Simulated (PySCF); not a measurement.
These 2 structures share the formula [C7H6F3O]+ (charge +1). Method: PBE0-D3(BJ)/def2-SVP geometry optimisation, gas phase in PySCF 2.14.0. One conformer each; no zero-point energy, no entropy. No frequencies were run at this level. Point groups hold within 0.08 Å.

Question: Order them by energy at this level, lowest first, and give relative energies in kcal/mol.
A. `Cc1ccc(C(F)(F)F)c[o+]1`
B. `CC1=[O+]C(C(F)(F)F)=CC=C1`

Answer: A (0.0), B (2.8).

Neighbours under 5.0 kcal/mol apart (Cc1ccc(C(F)(F)F)c[o+]1 and Cc1cccc(C(F)(F)F)[o+]1) can change places with a better method, another conformer or zero-point energy.

```tsv
SMILES	E (Eh)	E rel (kcal/mol)	dipole about centre of mass (D)	point group	A, B, C (MHz)
Cc1ccc(C(F)(F)F)c[o+]1	-643.69565	0.0	8.45	C1	2843, 639.4, 576.1
Cc1cccc(C(F)(F)F)[o+]1	-643.69121	2.8	8.59	near Cs	2038, 805.6, 644.6
```

Question: As an exercise, what shares would exp(−E/RT) give at 298.15 K from these electronic energies alone (no entropy, no degeneracies)?

Answer: RT = 0.592 kcal/mol: Cc1ccc(C(F)(F)F)c[o+]1 99.1 %, Cc1cccc(C(F)(F)F)[o+]1 0.9 %.

Of two timed runs behind this (PBE0-D3(BJ)/def2-SVP geometry optimisation; inputs of 17 atoms), the shorter took 2.9 min of wall time and the longer 14 min, on one thread of Intel Xeon at 2.7 GHz (where recorded). Some hosts were shared, so the times are rough.
